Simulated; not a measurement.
Nudged elastic band run: C3H9B

Input:

```yaml
crystal:
  periodic: [false, false, false]
  atoms:
    - { symbol: B, position_ang: [-0.004996, -0.010047, 0.002248] }
    - { symbol: C, position_ang: [1.298668, 0.573883, 0.682438] }
    - { symbol: C, position_ang: [-1.345362, -0.121023, 0.834294] }
    - { symbol: H, position_ang: [-1.23888, 0.01639, 1.924173] }
    - { symbol: C, position_ang: [0.038736, -0.46538, -1.512792] }
    - { symbol: H, position_ang: [1.705362, -0.217488, 1.347298] }
    - { symbol: H, position_ang: [2.109866, 0.859635, -0.009133] }
    - { symbol: H, position_ang: [1.083402, 1.424966, 1.354907] }
    - { symbol: H, position_ang: [-2.023217, 0.682159, 0.474066] }
    - { symbol: H, position_ang: [-1.892644, -1.061822, 0.639573] }
    - { symbol: H, position_ang: [0.256229, 0.414636, -2.151314] }
    - { symbol: H, position_ang: [-0.877591, -0.944342, -1.897246] }
    - { symbol: H, position_ang: [0.890429, -1.151566, -1.688511] }
basis:
  gaussian: { orbitals: "6-31G*" }
hamiltonian:
  xc: pbe
neb:
  order_check: false
  images: 5
  f_tol: 0.05
  max_iterations: 60
  final_atoms:
    - { symbol: B, position_ang: [-1.22831957, -0.40252295, -0.78552725] }
    - { symbol: C, position_ang: [1.74175778, 0.75311369, 1.56691494] }
    - { symbol: C, position_ang: [-2.13356015, -0.13891637, 0.24421466] }
    - { symbol: H, position_ang: [0.73763032, 0.35948718, 1.34182624] }
    - { symbol: C, position_ang: [-0.25198051, -0.71594358, -1.9297341] }
    - { symbol: H, position_ang: [2.45048662, -0.08114305, 1.68324782] }
    - { symbol: H, position_ang: [2.07727502, 1.40555184, 0.74585683] }
    - { symbol: H, position_ang: [1.70867443, 1.33455283, 2.50088872] }
    - { symbol: H, position_ang: [-2.30448909, 0.87211641, 0.63270406] }
    - { symbol: H, position_ang: [-2.73160434, -0.92064529, 0.72679069] }
    - { symbol: H, position_ang: [-0.37411736, -0.01644731, -2.77649632] }
    - { symbol: H, position_ang: [-0.50046793, -1.72050903, -2.3254145] }
    - { symbol: H, position_ang: [0.80871679, -0.72869336, -1.62527078] }
  initial_path:
    images:
      - { positions_ang: [[-0.004996, -0.010047, 0.002248], [1.298668, 0.573883, 0.682438], [-1.345362, -0.121023, 0.834294], [-1.23888, 0.01639, 1.924173], [0.038736, -0.46538, -1.512792], [1.705362, -0.217488, 1.347298], [2.109866, 0.859635, -0.009133], [1.083402, 1.424966, 1.354907], [-2.023217, 0.682159, 0.474066], [-1.892644, -1.061822, 0.639573], [0.256229, 0.414636, -2.151314], [-0.877591, -0.944342, -1.897246], [0.890429, -1.151566, -1.688511]] }
      - { positions_ang: [[-0.10774758, 0.0277242, -0.07741248], [1.22173724, 0.59669671, 0.74568699], [-1.38040434, -0.07712063, 0.77806385], [-0.85653406, -0.03913059, 1.60902936], [0.04862562, -0.51500053, -1.53944657], [1.69999648, -0.20290287, 1.31127206], [1.9767861, 0.98567902, 0.0685062], [0.97977639, 1.37846352, 1.46859319], [-1.89044835, 0.6588851, 0.83168063], [-2.0424502, -0.89505071, 0.5686024], [0.32246721, 0.3050958, -2.21146982], [-0.84699846, -1.00094065, -1.94650725], [0.87519596, -1.22239736, -1.60659756]] }
      - { positions_ang: [[-0.21049917, 0.0654954, -0.15707296], [1.14480648, 0.61951041, 0.80893597], [-1.41544668, -0.03321825, 0.7218337], [-0.47418811, -0.09465117, 1.29388572], [0.05851524, -0.56462105, -1.56610115], [1.69463096, -0.18831773, 1.27524612], [1.84370619, 1.11172304, 0.14614541], [0.87615078, 1.33196103, 1.58227938], [-1.7576797, 0.6356112, 1.18929526], [-2.19225641, -0.72827943, 0.49763181], [0.38870543, 0.19555559, -2.27162564], [-0.81640593, -1.05753931, -1.9957685], [0.85996292, -1.29322872, -1.52468413]] }
      - { positions_ang: [[-0.31325075, 0.1032666, -0.23673343], [1.06787571, 0.64232412, 0.87218496], [-1.45048902, 0.01068412, 0.66560354], [-0.09184217, -0.15017176, 0.97874207], [0.06840485, -0.61424158, -1.59275572], [1.68926544, -0.1737326, 1.23922019], [1.71062629, 1.23776706, 0.22378461], [0.77252518, 1.28545855, 1.69596558], [-1.62491105, 0.61233729, 1.54690989], [-2.34206261, -0.56150814, 0.42666121], [0.45494364, 0.08601539, -2.33178146], [-0.78581339, -1.11413796, -2.04502975], [0.84472989, -1.36406008, -1.44277069]] }
      - { positions_ang: [[-0.61827369, -0.06532992, -0.41966471], [1.29250307, 0.67925398, 1.10376162], [-1.6781794, -0.03918271, 0.52514058], [0.18464866, 0.01971456, 1.09977013], [-0.03839027, -0.64814225, -1.70508185], [1.94300583, -0.14286942, 1.3872294], [1.83284253, 1.29369532, 0.39780868], [1.08457493, 1.30182331, 1.96427329], [-1.85143706, 0.69893033, 1.24217461], [-2.47190985, -0.68122052, 0.52670437], [0.17858997, 0.05186115, -2.48001975], [-0.69069824, -1.31626165, -2.13849133], [0.83272552, -1.15227118, -1.50360405]] }
      - { positions_ang: [[-0.92329663, -0.23392644, -0.60259598], [1.51713042, 0.71618384, 1.33533828], [-1.90586977, -0.08904954, 0.38467762], [0.46113949, 0.18960087, 1.22079819], [-0.14518539, -0.68204292, -1.81740797], [2.19674622, -0.11200624, 1.53523861], [1.95505878, 1.34962358, 0.57183275], [1.39662468, 1.31818807, 2.23258101], [-2.07796308, 0.78552337, 0.93743933], [-2.6017571, -0.80093291, 0.62674753], [-0.09776369, 0.01770692, -2.62825803], [-0.59558309, -1.51838534, -2.23195292], [0.82072116, -0.94048227, -1.56443741]] }
      - { positions_ang: [[-1.22831957, -0.40252295, -0.78552725], [1.74175778, 0.75311369, 1.56691494], [-2.13356015, -0.13891637, 0.24421466], [0.73763032, 0.35948718, 1.34182624], [-0.25198051, -0.71594358, -1.9297341], [2.45048662, -0.08114305, 1.68324782], [2.07727502, 1.40555184, 0.74585683], [1.70867443, 1.33455283, 2.50088872], [-2.30448909, 0.87211641, 0.63270406], [-2.73160434, -0.92064529, 0.72679069], [-0.37411736, -0.01644731, -2.77649632], [-0.50046793, -1.72050903, -2.3254145], [0.80871679, -0.72869336, -1.62527078]] }
```

Run as:

```bash
$ dft run input.yaml --threads 2 --pin off --max-ram 3072MiB --backend cpu --events-out ev --progress --plain --runs-dir out
```

Output, in part (warnings, iteration lines, the closing report on the highest movable image, with atoms numbered from 0):

```
NEB end point (image 0): max|allowed force component| = 8.166e-3 eV/Å (the criterion of neb.relax_end_points is 1.000e-2)
NEB end point (image 6): max|allowed force component| = 1.747e-2 eV/Å (the criterion of neb.relax_end_points is 1.000e-2)
NEB iter   1: max|band force component| = 1.070e1 eV/Å  barrier→ = 3.6692 eV  barrier← = 1.7129 eV  Δτ_max = 0.1986 Å  (188 SCF iters)
NEB iter   2: max|band force component| = 1.809e0 eV/Å  barrier→ = 3.0757 eV  barrier← = 1.1194 eV  Δτ_max = 0.1971 Å  (135 SCF iters)
NEB iter   3: max|band force component| = 9.579e-1 eV/Å  barrier→ = 3.1242 eV  barrier← = 1.1678 eV  Δτ_max = 0.2000 Å  (147 SCF iters)
NEB iter   4: max|band force component| = 9.561e-1 eV/Å  barrier→ = 2.8037 eV  barrier← = 0.8474 eV  Δτ_max = 0.2000 Å  (134 SCF iters)
NEB iter   5: max|band force component| = 4.828e0 eV/Å  barrier→ = 3.8815 eV  barrier← = 1.9251 eV  Δτ_max = 0.1027 Å  (141 SCF iters)
NEB iter   6: max|band force component| = 1.302e0 eV/Å  barrier→ = 2.5528 eV  barrier← = 0.5965 eV  Δτ_max = 0.1994 Å  (133 SCF iters)
NEB iter   7: max|band force component| = 7.953e0 eV/Å  barrier→ = 3.5973 eV  barrier← = 1.6410 eV  Δτ_max = 0.0911 Å  (140 SCF iters)
NEB iter   8: max|band force component| = 1.758e0 eV/Å  barrier→ = 2.4993 eV  barrier← = 0.5430 eV  Δτ_max = 0.2000 Å  (136 SCF iters)
NEB iter   9: max|band force component| = 7.899e-1 eV/Å  barrier→ = 2.5588 eV  barrier← = 0.6025 eV  Δτ_max = 0.2000 Å  (134 SCF iters)
NEB iter  10: max|band force component| = 5.698e-1 eV/Å  barrier→ = 2.8395 eV  barrier← = 0.8832 eV  Δτ_max = 0.1968 Å  (139 SCF iters)
NEB iter  11: max|band force component| = 6.734e-1 eV/Å  barrier→ = 2.7455 eV  barrier← = 0.7892 eV  Δτ_max = 0.0999 Å  (139 SCF iters)
NEB iter  12: max|band force component| = 3.122e-1 eV/Å  barrier→ = 2.7097 eV  barrier← = 0.7534 eV  CI = image 3  Δτ_max = 0.1983 Å  (134 SCF iters)
NEB iter  13: max|band force component| = 4.223e-1 eV/Å  barrier→ = 2.6832 eV  barrier← = 0.7268 eV  CI = image 3  Δτ_max = 0.1011 Å  (134 SCF iters)
NEB iter  14: max|band force component| = 5.519e-1 eV/Å  barrier→ = 2.6738 eV  barrier← = 0.7175 eV  CI = image 3  Δτ_max = 0.0500 Å  (137 SCF iters)
NEB iter  15: max|band force component| = 4.056e-1 eV/Å  barrier→ = 2.6690 eV  barrier← = 0.7126 eV  CI = image 3  Δτ_max = 0.0999 Å  (138 SCF iters)
NEB iter  16: max|band force component| = 2.916e-1 eV/Å  barrier→ = 2.6657 eV  barrier← = 0.7094 eV  CI = image 3  Δτ_max = 0.2000 Å  (136 SCF iters)
NEB iter  17: max|band force component| = 8.818e-1 eV/Å  barrier→ = 2.6622 eV  barrier← = 0.7059 eV  CI = image 3  Δτ_max = 0.1015 Å  (132 SCF iters)
NEB iter  18: max|band force component| = 1.672e-1 eV/Å  barrier→ = 2.6571 eV  barrier← = 0.7008 eV  CI = image 3  Δτ_max = 0.2000 Å  (137 SCF iters)
NEB iter  19: max|band force component| = 1.329e0 eV/Å  barrier→ = 2.6563 eV  barrier← = 0.7000 eV  CI = image 3  Δτ_max = 0.1004 Å  (145 SCF iters)
NEB iter  20: max|band force component| = 2.617e-1 eV/Å  barrier→ = 2.6545 eV  barrier← = 0.6981 eV  CI = image 3  Δτ_max = 0.1777 Å  (139 SCF iters)
NEB iter  21: max|band force component| = 1.602e-1 eV/Å  barrier→ = 2.6543 eV  barrier← = 0.6980 eV  CI = image 3  Δτ_max = 0.2000 Å  (142 SCF iters)
NEB iter  22: max|band force component| = 1.447e0 eV/Å  barrier→ = 2.6542 eV  barrier← = 0.6978 eV  CI = image 3  Δτ_max = 0.1026 Å  (144 SCF iters)
NEB iter  23: max|band force component| = 4.420e-1 eV/Å  barrier→ = 2.6541 eV  barrier← = 0.6978 eV  CI = image 3  Δτ_max = 0.1194 Å  (139 SCF iters)
NEB iter  24: max|band force component| = 2.512e-1 eV/Å  barrier→ = 2.6541 eV  barrier← = 0.6977 eV  CI = image 3  Δτ_max = 0.1996 Å  (142 SCF iters)
NEB iter  25: max|band force component| = 2.497e0 eV/Å  barrier→ = 2.6541 eV  barrier← = 0.6977 eV  CI = image 3  Δτ_max = 0.1003 Å  (132 SCF iters)
NEB iter  26: max|band force component| = 4.768e-1 eV/Å  barrier→ = 2.6540 eV  barrier← = 0.6977 eV  CI = image 3  Δτ_max = 0.1281 Å  (126 SCF iters)
NEB iter  27: max|band force component| = 2.489e-1 eV/Å  barrier→ = 2.6540 eV  barrier← = 0.6977 eV  CI = image 3  Δτ_max = 0.0381 Å  (126 SCF iters)
NEB iter  28: max|band force component| = 1.375e-1 eV/Å  barrier→ = 2.6540 eV  barrier← = 0.6977 eV  CI = image 3  Δτ_max = 0.1128 Å  (126 SCF iters)
NEB iter  29: max|band force component| = 6.836e-2 eV/Å  barrier→ = 2.6540 eV  barrier← = 0.6977 eV  CI = image 3  Δτ_max = 0.1985 Å  (122 SCF iters)
NEB iter  30: max|band force component| = 1.450e0 eV/Å  barrier→ = 2.6540 eV  barrier← = 0.6977 eV  CI = image 3  Δτ_max = 0.1025 Å  (127 SCF iters)
NEB iter  31: max|band force component| = 4.764e-1 eV/Å  barrier→ = 2.6540 eV  barrier← = 0.6977 eV  CI = image 3  Δτ_max = 0.1913 Å  (114 SCF iters)
NEB iter  32: max|band force component| = 8.128e-1 eV/Å  barrier→ = 2.6540 eV  barrier← = 0.6977 eV  CI = image 3  Δτ_max = 0.1019 Å  (113 SCF iters)
NEB iter  33: max|band force component| = 7.603e-1 eV/Å  barrier→ = 2.6540 eV  barrier← = 0.6977 eV  CI = image 3  Δτ_max = 0.0506 Å  (109 SCF iters)
NEB iter  34: max|band force component| = 1.074e-1 eV/Å  barrier→ = 2.6540 eV  barrier← = 0.6977 eV  CI = image 3  Δτ_max = 0.1001 Å  (111 SCF iters)
NEB iter  35: max|band force component| = 4.043e-1 eV/Å  barrier→ = 2.6540 eV  barrier← = 0.6977 eV  CI = image 3  Δτ_max = 0.0235 Å  (106 SCF iters)
NEB iter  36: max|band force component| = 4.338e-2 eV/Å  barrier→ = 2.6540 eV  barrier← = 0.6977 eV  CI = image 3  Δτ_max = 0.0000 Å  (246 SCF iters)
Total energy: -3925.82401371 eV, -144.2713714846 hartree
Atom 0 at    -0.311989     0.061427    -0.129888 Å, force     0.000058    -0.000008    -0.000103 eV/Å
Atom 1 at     1.092316     0.340039     0.970110 Å, force     0.000010    -0.000046     0.000015 eV/Å
Atom 2 at    -1.594413     0.429454     0.450640 Å, force    -0.000004    -0.000018    -0.000001 eV/Å
Atom 3 at    -0.072706    -0.399818     1.055732 Å, force    -0.000082     0.000058     0.000061 eV/Å
Atom 4 at     0.132522    -0.614071    -1.491275 Å, force     0.000001    -0.000003     0.000013 eV/Å
Atom 5 at     1.816862    -0.485451     1.050276 Å, force     0.000004     0.000006    -0.000010 eV/Å
Atom 6 at     1.527365     1.099890     0.298599 Å, force    -0.000003     0.000005     0.000004 eV/Å
Atom 7 at     0.935713     0.815144     1.952386 Å, force     0.000007     0.000002     0.000000 eV/Å
Atom 8 at    -1.717406     0.837036     1.462956 Å, force     0.000016    -0.000013     0.000013 eV/Å
Atom 9 at    -2.549057     0.272227    -0.071737 Å, force    -0.000004     0.000006     0.000015 eV/Å
Atom 10 at    -0.741962    -0.827310    -2.129728 Å, force    -0.000001    -0.000013    -0.000000 eV/Å
Atom 11 at     0.673511    -1.566981    -1.341947 Å, force     0.000014     0.000010    -0.000002 eV/Å
Atom 12 at     0.809246     0.038415    -2.076123 Å, force    -0.000016     0.000013    -0.000003 eV/Å
Dipole moment:     0.294655    -0.010094     0.211604 e Å
```

The run converged. Neighbouring images differ by up to 2.6 eV, so the band resolves the path poorly. A vibrational analysis at the climbing image gives one clearly imaginary mode, 840i cm⁻¹: a first-order saddle point. The orbitals stay closed-shell, which can raise the energy where a bond breaks towards radicals; this wasn't checked here.

Final band (atoms are numbered from 1 in the order of the input):

```csv
image,path coordinate (Å),energy (kJ/mol),B1–C2 (Å),C3–H4 (Å),C2–H4 (Å)
0,0.00,0.0,1.58,1.10,2.88
1,1.81,0.0,1.58,1.11,2.95
2,3.62,1.2,1.58,1.11,3.06
3,5.42,256.1,1.81,1.84,1.38
4,7.20,192.5,3.18,2.82,1.10
5,8.97,189.8,3.79,3.13,1.10
6,10.74,188.8,3.96,3.11,1.10
```

Run time: 3.9 min on 2 threads of Arm Neoverse V1 (shared host), peak memory 0.12 GiB.
